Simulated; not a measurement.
The numbers below are computed, except where a source is named.
He II, configuration 2s1 (not the ground configuration).

Code: a radial shooting solver on a logarithmic mesh with Libxc functionals. Model: non-relativistic Kohn-Sham, PBEsol, spin-polarised, spherical densities, point nucleus; open shells are filled with parallel spins first.

Energy parts (eV):
total: -13.939
kinetic: 13.804
electron-nucleus: -27.412
Hartree: 4.191
exchange-correlation: -4.523

Orbitals (lengths in bohr, moments of r in powers of bohr; <r^-3> diverges for s and p1/2; r(90%) holds 90 % of the orbital's charge):
| orbital | occ. | eigenvalue (eV) | <r^-3> | <r^4> | r(90%) | <r^2> |
|---|---|---|---|---|---|---|
| 2s up | 1 | -11.0563 | - | 161.4 | 4.43 | 9.964 |

The highest occupied level is 2s up at -11.056 eV. Summed over all electrons, <r^2> = 9.964 bohr^2, which gives a Langevin (diamagnetic) susceptibility term of -7.89 x 10^-6 cm^3/mol.

Run time: the run behind this took 0.05 s (wall time) on one thread (processor not recorded).
